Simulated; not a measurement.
All-electron atom: La3+ in [Xe]. All-electron calculation, Dirac Kohn-Sham, LDA (Slater exchange, Perdew-Wang correlation), spin-unpolarised, spherical densities, point nucleus. Program: a radial shooting solver on a logarithmic mesh with Libxc functionals.

Normalised radial functions P(r) = r R(r) (large component), r in bohr:

```
   r/bohr * 5s1/2, o 5p3/2, + 4f5/2 (the largest magnitude, 0.962, reaches the edge; | marks zero, & curves that meet)
 0.003103                             & *
 0.003555                             &  *
 0.004072                             &  *
 0.004703                             &  *
 0.005388                             &  *
 0.006223                             &   *
  0.00713                             &   *
 0.008168                             +o  *
 0.009433                             +o  *
  0.01081                             +o  *
  0.01248                             +o  *
   0.0143                             + o *
  0.01638                             + o *
  0.01892                             + o*
  0.02168                             +  &
  0.02503                             + *o
  0.02868                             +*  o
  0.03286                            *+    o
  0.03795                           * +    o
  0.04348                          *  +     o
  0.05021                        *    +     o
  0.05753                       *     +     o
  0.06591                      *      +     o
  0.07612                      *      +    o
   0.0872                       *     |+ o
  0.09991                         *   |+o
   0.1154                            &| +
   0.1322                          o  | &
   0.1527                       o     |  + *
   0.1749                     o       |   +   *
   0.2004                    o        |     +   *
   0.2314                     o       |       + *
   0.2651                       o     |      *  +
   0.3062                           o | *          +
   0.3508                         *   | o             +
   0.4019                    *        |      o           +
   0.4642               *             |          o          +
   0.5318              *              |            o          +
   0.6142                 *           |           o             +
   0.7036                       *     |       o                 +
   0.8061                             | o*                      +
    0.931                       o     |           *            +
    1.067                o            |                   *  +
    1.232         o                   |                    +   *
    1.411     o                       |                 +        *
    1.617    o                        |               +        *
    1.867      o                      |            +       *
    2.139          o                  |         +     *
    2.471              o              |      +  *
    2.831                   o         |    +*
    3.243                       o     |  &
    3.745                          o  |*+
    4.291                           o |&
    4.955                            o*+
    5.677                             &
```

5s1/2: eigenvalue -61.848 eV, 4 radial nodes at r = 0.0309, 0.122, 0.323, 0.773 bohr, <r> = 1.54 bohr, 90 % of the charge inside 2.20 bohr. 5p3/2: eigenvalue -44.068 eV, 3 radial nodes at r = 0.111, 0.330, 0.838 bohr, <r> = 1.78 bohr, 90 % of the charge inside 2.57 bohr. 4f5/2 (empty): eigenvalue -27.807 eV, 0 radial nodes, <r> = 1.11 bohr, 90 % of the charge inside 1.89 bohr.

Time and hardware: the run behind this needed 0.15 s of wall time on one thread (processor not recorded).
